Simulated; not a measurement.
Compare A (`C=[C](N)[AlH2]`) with its isomer B (`[CH3][AlH][CH]=N`).

Program: an electronic-structure code. Geometries: PBE0-D4/def2-TZVP. ΔE: electronic, gas phase. CBS: MP2 limit from def2 TZ/QZ plus the TZ coupled-cluster correction, frozen cores. DFT in def2-TZVPP. B3LYP here is the variant with VWN-RPA as its local correlation; programs differ in this. One conformer a species, not always the lowest.

A:

Z-matrix (Å, degrees):
```
C
C 1 1.348
H 1 1.090 2 122.9
H 1 1.083 2 120.6 3 179.2
N 2 1.380 1 123.0 3 -2.8
Al 2 1.946 1 113.7 3 179.3
H 5 1.004 2 117.8 1 159.5
H 5 1.009 2 117.9 1 16.9
H 6 1.583 2 117.9 1 3.6
H 6 1.592 2 120.2 1 -175.0
```

B:

```xyz
10

C     1.043   -0.357   -1.367
Al    0.286   -0.843    0.354
C    -0.983    0.409    1.229
N    -1.235    1.473    0.569
H     2.135   -0.298   -1.316
H     0.660    0.608   -1.705
H     0.810   -1.108   -2.130
H     0.639   -2.207    1.097
H    -1.460    0.237    2.209
H    -1.895    2.086    1.059
```

(1) Which is lower in electronic energy at CCSD(T)/CBS, and by how much? (An estimate is asked.)

(2) Give E(B) − E(A) in kJ/mol with MP2/def2-TZVPP, r2SCAN-D4, B3LYP-D4, LDA (SPW92), PBE0-D4, ωB97M-V, PBE-D4. (Estimate.)

(3) Does the order hold for the free energy at 298.15 K (harmonic terms from PBE0-D4)? (An estimate is asked.)

Largest T1 diagnostic: 0.012.

Answers

(1) The calculation gave: B, by 17.5 kJ/mol.

(2) Computed: MP2/def2-TZVPP -15.2, r2SCAN-D4 -8.6, B3LYP-D4 -10.6, LDA (SPW92) 13.1, PBE0-D4 -6.8, ωB97M-V -15.5, PBE-D4 -7.2. The order is the other way round with LDA (SPW92).

(3) Computed: Yes: G(B) − G(A) = -23.5 kJ/mol, for one conformer each. Modes under 60 cm⁻¹, often nearly free rotors, make the harmonic entropy too high.

From BLYP to BHLYP (50 % exact exchange), in def2-TZVPP and without D4, E(B) − E(A) moves by +4.4 kJ/mol. The D4 term adds +3.0 kJ/mol with B3LYP and +1.4 kJ/mol with PBE0; it sums over pairs of atoms, weighted by their polarisabilities, and B3LYP, whose exchange is more repulsive, gets the larger term.

Wall-clock times of runs on species here (10 atoms): PBE-D4/def2-TZVPP single point (2 runs), 2.6 to 3.3 s each; B3LYP-D4/def2-TZVPP single point (2 runs), 4.1 to 5.5 s each; r2SCAN-D4/def2-TZVPP single point (2 runs), 4.8 to 6.5 s each; wB97M-V/def2-TZVPP single point (2 runs), 11 to 13 s each; PBE0-D4/def2-TZVP relaxation (2 runs), 33 to 63 s each; PBE0-D4/def2-TZVP vibrational analysis (2 runs), 2 to 2.6 min each. They ran on 2 threads of Arm Neoverse V1 or Arm Neoverse V2. The hosts were shared, and the program was a development build.
